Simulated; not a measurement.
A set of 12 reactions (group exchange), with CCSD(T)/CBS values in kJ/mol:

```csv
reaction,ΔE
`C[SiH2][SiH](Cl)Cl` + `FC(S)S` → `C[SiH2]C(F)S` + `S[SiH](Cl)Cl`,-104.4
`BrB1CC1` + `CC` → `CCB1CC1` + HBr,82.1
`Cl[SiH2][SiH]1CC1` + `O/C=C(\O)F` → `O/C=C(\O)[SiH2]Cl` + `F[SiH]1CC1`,-206.7
`C=C[Se][Sn]([CH3])([CH3])[CH3]` + `C=CC` → `C=CC[Se]C=C` + `[CH3][SnH]([CH3])[CH3]`,130.7
`[OH][Ga]([Cl])[O][SiH3]` + `CB[SiH2]O` → `CB[SiH](O)[SiH3]` + `[OH][Ga]([OH])[Cl]`,96.7
`C[SiH](F)CS` + `BC` → `BC[SiH](C)F` + CH₃SH,-16.7
`C=N[SiH2]N[SiH3]` + `B[SiH2]Cl` → `[SiH3]B[SiH2]Cl` + `C=N[SiH2]N`,63.4
`CC[SiH2]P` + `CSC` → `CSP` + `CC[SiH2]C`,-30.9
`B[SiH](F)S` + `BC(C)=C=C` → `B[SiH](B)F` + `C=C=C(C)S`,169.4
`C=CC(=[Se])[SeH]` + `CBCl` → `CB(Cl)[SeH]` + `C=CC=[Se]`,-92.2
`C[O][Ga]([Br])[O][SiH3]` + `C=C(F)O[SiH3]` → `C=C(F)O[SiH2]C` + `[OH][Ga]([Br])[O][SiH3]`,-112.3
`OC[SiH2]F` + `O=CO` → `O=C(O)C[SiH2]F` + H₂O,-105.7
```

Gas-phase electronic energies from the program, PBE0-D4/def2-TZVP geometries. CBS: MP2 limit from def2 TZ/QZ plus the TZ coupled-cluster correction, frozen cores. This one scheme is used for every species. Double bonds are as drawn, so ΔE can hold a change between cis and trans. Functionals use def2-TZVPP. B3LYP here is the variant with VWN-RPA as its local correlation; programs differ in this. Elements past krypton have def2 core potentials. For Br, Ga, Se, Sn outer-core shells are correlated without core-valence functions, which leaves a few kJ/mol of doubt a bond. Scalar relativity is left out up to krypton. Each species was taken in one conformer, which may not be the lowest. Close contacts that the SMILES don't draw, and that count in the energies: S···B 2.08 Å in `B[SiH](F)S`.

(1) Give the mean, mean absolute and largest difference (level minus CCSD(T)/CBS, kJ/mol) for: PBE-D4, r2SCAN-D4, PBE0-D4, B3LYP-D4, B2PLYP, r2SCAN, PBE0, MP2/def2-TZVPP, SCS-MP2/def2-TZVPP, CCSD(T)/def2-TZVPP, MP2/def2-QZVPP, HF/CBS(def2), MP2/CBS(def2), CCSD/CBS(def2). (Best estimate.)

The largest T1 diagnostic in the set is 0.018, for `C=CC=[Se]` (customary mark 0.02).

CCSD(T)/CBS is a level of theory with its own doubt, and the functionals carry their triple-zeta basis error, so these figures describe this set and don't rank the functionals.

Answers

(1) Computed: 
| level | mean | mean absolute | largest |
| --- | --- | --- | --- |
| PBE-D4 | 2.6 | 13.1 | 32.2 |
| r2SCAN-D4 | 1.7 | 6.4 | 17.3 |
| PBE0-D4 | 2.0 | 8.6 | 26.9 |
| B3LYP-D4 | 2.9 | 4.9 | 13.5 |
| B2PLYP | 2.3 | 3.7 | 12.0 |
| r2SCAN | 1.7 | 6.6 | 17.2 |
| PBE0 | 1.9 | 8.7 | 25.9 |
| MP2/def2-TZVPP | 1.5 | 5.8 | 16.3 |
| SCS-MP2/def2-TZVPP | 2.3 | 5.1 | 14.6 |
| CCSD(T)/def2-TZVPP | 0.7 | 2.8 | -10.9 |
| MP2/def2-QZVPP | 1.0 | 6.3 | 16.4 |
| HF/CBS(def2) | 2.2 | 12.9 | -45.5 |
| MP2/CBS(def2) | 0.8 | 7.1 | 16.8 |
| CCSD/CBS(def2) | -0.5 | 2.2 | -8.8 |

Wall times of runs on species here (2 to 19 atoms): PBE-D4/def2-TZVPP single point (48 runs), 0.25 to 19 s each on 2 to 4 threads, plus one NVIDIA H100 GPU for 4 of the runs; B3LYP-D4/def2-TZVPP single point (48 runs), 0.25 to 31 s each on 2 to 4 threads, plus one NVIDIA H100 GPU for 4 of the runs; MP2/def2-QZVPP single point (42 runs), 3.9 s to 1.7 min each on 2 to 4 threads, plus one NVIDIA H100 GPU for 6 of the runs; PBE0-D4/def2-TZVP vibrational analysis (33 runs), 0.8 s to 7 min each on 2 to 4 threads, plus one NVIDIA H100 GPU for one of the runs. They ran on various AMD EPYC, Arm Neoverse and Intel Xeon processors (where recorded). Some hosts and some GPUs were shared, and the program was a development build.
